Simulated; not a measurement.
Results of a calculation; reference values are marked as such.
All-electron atom: S14+ in 1s1.75 2s0.25 (fractional occupations, a model configuration). Level of theory: Dirac Kohn-Sham, PBE, spin-unpolarised, spherical densities, finite nucleus; Fermi nuclear charge, rms radius 3.2611 fm (a radial shooting solver on a logarithmic mesh with Libxc functionals).

Normalised radial functions P(r) = r R(r) (large component), r in bohr:

r,1s1/2,2s1/2,2p3/2
0.006744,0.7743,0.2620,0.0079
0.007423,0.8425,0.2850,0.0095
0.008171,0.9157,0.3097,0.0114
0.008995,0.9941,0.3360,0.0138
0.009901,1.0778,0.3641,0.0166
0.0109,1.1669,0.3938,0.0199
0.012,1.2612,0.4253,0.0239
0.01321,1.3608,0.4584,0.0287
0.01454,1.4654,0.4930,0.0344
0.016,1.5747,0.5289,0.0411
0.01761,1.6882,0.5659,0.0492
0.01939,1.8051,0.6036,0.0587
0.02134,1.9247,0.6417,0.0701
0.02349,2.0458,0.6795,0.0834
0.02586,2.1671,0.7166,0.0992
0.02846,2.2868,0.7519,0.1177
0.03133,2.4032,0.7847,0.1394
0.03449,2.5141,0.8138,0.1647
0.03796,2.6168,0.8379,0.1941
0.04179,2.7088,0.8556,0.2282
0.046,2.7870,0.8651,0.2675
0.05063,2.8485,0.8648,0.3125
0.05574,2.8902,0.8527,0.3638
0.06135,2.9089,0.8268,0.4219
0.06808,2.9003,0.7809,0.4929
0.07494,2.8631,0.7198,0.5663
0.08249,2.7962,0.6392,0.6473
0.0908,2.6989,0.5375,0.7358
0.09995,2.5714,0.4138,0.8311
0.11,2.4153,0.2682,0.9324
0.1211,2.2335,0.1012,1.0384
0.1333,2.0302,-0.0852,1.1469
0.1467,1.8109,-0.2878,1.2556
0.1615,1.5822,-0.5021,1.3611
0.1778,1.3513,-0.7219,1.4596
0.1957,1.1255,-0.9396,1.5467
0.2154,0.9119,-1.1466,1.6176
0.2371,0.7169,-1.3331,1.6674
0.261,0.5450,-1.4892,1.6916
0.2873,0.3993,-1.6059,1.6861
0.3163,0.2810,-1.6754,1.6485
0.3482,0.1891,-1.6927,1.5779
0.3832,0.1212,-1.6562,1.4756
0.4218,0.0736,-1.5679,1.3451
0.4643,0.0421,-1.4343,1.1923
0.5111,0.0226,-1.2654,1.0247
0.5626,0.0113,-1.0738,0.8511
0.6193,0.0052,-0.8740,0.6807
0.6817,0.0022,-0.6798,0.5223
0.7504,0.0008,-0.5032,0.3827
0.826,0.0003,-0.3531,0.2666
0.9093,0.0001,-0.2336,0.1756
1.001,0.0000,-0.1450,0.1088
1.102,0.0000,-0.0839,0.0631
1.213,0.0000,-0.0450,0.0339
1.335,0.0000,-0.0222,0.0168

1s1/2: eigenvalue -3165.8 eV, 0 radial nodes, <r> = 0.0953 bohr, 90 % of the charge inside 0.170 bohr. 2s1/2: eigenvalue -738.29 eV, 1 radial node at r = 0.128 bohr, <r> = 0.396 bohr, 90 % of the charge inside 0.604 bohr. 2p3/2 (empty): eigenvalue -715.31 eV, 0 radial nodes, <r> = 0.338 bohr, 90 % of the charge inside 0.543 bohr.

Timing: the calculation behind this took 0.03 s (wall time) on one thread (processor not recorded).
